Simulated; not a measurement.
Q: Name a neutral molecule of C, Cl, S, Si and H with HOMO energy (ωB97M-V/def2-TZVPP) between -9.70 and -9.40 eV and LUMO energy (PBE/def2-TZVPP) between -1.45 and -1.15 eV (PBE0-D4/def2-TZVP geometry).

A: `CS[SiH](Cl)Cl` (-9.67 eV, -1.39 eV); `CS[Si](Cl)(Cl)SC` (-9.53 eV, -1.21 eV). Other molecules can fit too; these were computed, each in one conformer that needn't be the lowest.

Wall-clock times of runs on species here: PBE0-D4/def2-TZVP vibrational analysis (2 runs), 1.9 to 8.4 min each. They ran on 2 threads of AMD EPYC 7R13 (where recorded), plus one NVIDIA H100 GPU for one of the runs. Some shared hosts and GPUs; development build.
